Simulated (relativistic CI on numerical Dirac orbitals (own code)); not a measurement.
One change at a time: Og XLIV

Base calculation: Dirac-Coulomb-Breit CI, separate exchange-only KLI orbitals for each configuration, model QED, unscaled Slater integrals.

Configurations in the expansion (outside the closed core [Kr] 4d10): 4f14 5s2 5p6 5d7, 4f14 5s2 5p6 5d6 5f, 4f14 5s2 5p5 5d8, 4f14 5s2 5p6 5d6 5g, 4f14 5s2 5p6 5d6 6s, 4f14 5s2 5p5 5d7 5f, 4f14 5s 5p6 5d8, 4f14 5s2 5p6 5d5 5f 6s, 4f14 5s2 5p6 5d6 6p, 4f14 5s2 5p5 5d7 5g, 4f14 5s 5p6 5d7 5f, 4f14 5s2 5p6 5d5 6s 6p, 4f14 5s2 5p5 5d7 6s, 4f13 5s2 5p6 5d8, 4f14 5s2 5p6 5d5 6s2, 4f14 5s2 5p6 5d4 5f 6s2, 4f14 5s2 5p6 5d4 5g 6s2, 4f14 5s2 5p5 5d5 5f 6s2, 4f14 5p6 5d9, 4f14 5p5 5d10, 4f14 5p5 5d9 5f. Double excitations out of closed p, d and f shells are left out; levels of such configurations are missing from the list, as are those of other unlisted configurations, and high levels can miss mixing partners. These lack a partner that the ground configuration has and come out too high: 4f14 5s2 5p5 5d7 5g, 4f14 5s2 5p5 5d7 6s, 4f13 5s2 5p6 5d8.

The lowest level and the first level of each name with at least 55 % of one term (blank where a level has no safe partner in the second run):

```json
{"Level": "4f14 5s2 5p6 5d7 4F_9/2", "Base (cm⁻¹)": "0", "Shift (cm⁻¹)": "0"}
{"Level": "4f14 5s2 5p6 5d7 4F_7/2", "Base (cm⁻¹)": "418407", "Shift (cm⁻¹)": "-665"}
{"Level": "4f14 5s2 5p6 5d7 4P_5/2", "Base (cm⁻¹)": "453072", "Shift (cm⁻¹)": "-667"}
{"Level": "4f14 5s2 5p6 5d7 2H_11/2", "Base (cm⁻¹)": "463651", "Shift (cm⁻¹)": "-662"}
{"Level": "4f14 5s2 5p6 5d7 2F_7/2", "Base (cm⁻¹)": "485192", "Shift (cm⁻¹)": "-666"}
{"Level": "4f14 5s2 5p6 5d7 2D_3/2", "Base (cm⁻¹)": "554852", "Shift (cm⁻¹)": "-671"}
{"Level": "4f14 5s2 5p6 5d7 4F_5/2", "Base (cm⁻¹)": "859238", "Shift (cm⁻¹)": "-1327"}
{"Level": "4f14 5s2 5p5 5d8 4G°_11/2", "Base (cm⁻¹)": "1954864", "Shift (cm⁻¹)": "+4321"}
```

At this charge energies of transitions that change n are usually good to better than 1 %, and those within a shell (Δn = 0) to a few per cent.

(1) One thing was changed in a second run, which moved the levels as shown. Which?
A. QED terms removed
B. configuration mixing switched off
C. P86 correlation estimate
D. Breit term removed
E. only the first configuration

## Answers

(1) A. QED terms removed. QED shifts follow the density of s (and p1/2) electrons at the nucleus, so configurations move by their count of such electrons; where none moves, the smaller shifts of p3/2 electrons and of j = l + 1/2 against j = l − 1/2 set the pattern.

LS names give the leading component of a level, which can be under half, so a name can repeat, a term be missing and a line seem to break the LS rules.

Of two timed runs behind this, the shorter needed 6.7 s of wall time and the longer 7.7 s, on one thread of Intel Xeon 6975P-C (Granite Rapids). The hosts were shared with other jobs.
